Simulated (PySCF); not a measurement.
Simulated outer-valence photoelectron spectrum of `CS[SiH2]C`. The calculation used EOM-IP-CCSD/aug-cc-pVDZ in PySCF, restricted Hartree–Fock reference, frozen core, non-relativistic, gas phase, PBE0-D3(BJ)/def2-SVP geometry.

Each root has a Gaussian of 0.5 eV full width with its one-hole share as area; cross sections and vibrations are left out, and the highest printed point is 100.

ionisation energy (eV), intensity and a bar:
```
      8.2          0 
      8.4          5 ##
      8.6         23 #######
      8.8         44 #############
      9.0         35 ##########
      9.2         11 ###
      9.4          1 
      9.6          0 
      9.8          0 
     10.0          1 
     10.2          9 ###
     10.4         31 #########
     10.6         45 ##############
     10.8         28 ########
     11.0         15 ####
     11.2         30 #########
     11.4         45 ##############
     11.6         33 ##########
     11.8         29 #########
     12.0         44 #############
     12.2         37 ###########
     12.4         24 #######
     12.6         37 ###########
     12.8         44 #############
     13.0         22 #######
     13.2          5 #
     13.4          0 
     13.6          0 
     13.8          2 #
     14.0         17 #####
     14.2         61 ##################
     14.4        100 ##############################
     14.6         88 ###########################
     14.8         58 #################
     15.0         26 ########
     15.2          6 ##
     15.4          1
```

Q: Where are the maxima, and how many lines lie under the curve?

A: 6 maxima, at 8.8, 10.6, 11.4, 12.1, 12.7 and 14.4 eV, from 8 lines. At this width some lines have no maximum of their own.

Q: List the lines with their holes.

A: 
```
E (eV)  leading hole (HF orbital)  area  Koopmans (eV)
  8.84                       HOMO  0.95           9.52
 10.59                     HOMO-1  0.95          11.29
 11.40                     HOMO-2  0.95          12.28
 12.06                     HOMO-3  0.94          12.90
 12.75                     HOMO-4  0.95          13.59
 14.39                     HOMO-5  0.95          15.37
 14.40                     HOMO-6  0.95          15.40
 14.77                     HOMO-7  0.94          15.93
```

The widest gap, 1.75 eV, lies between 8.84 and 10.59 eV. Only orbitals with −ε under 21 eV, eight at most, were ionised, so the high end of the curve may lack lines.

Conformer computed: `[CH3:1][SiH2:2][S:3][CH3:4]`: C1–Si2–S3–C4 -179°.

One conformer stands for the species.

Run time: the PySCF run behind this (12 atoms in its input) took 2.5 min on one thread (processor not recorded).
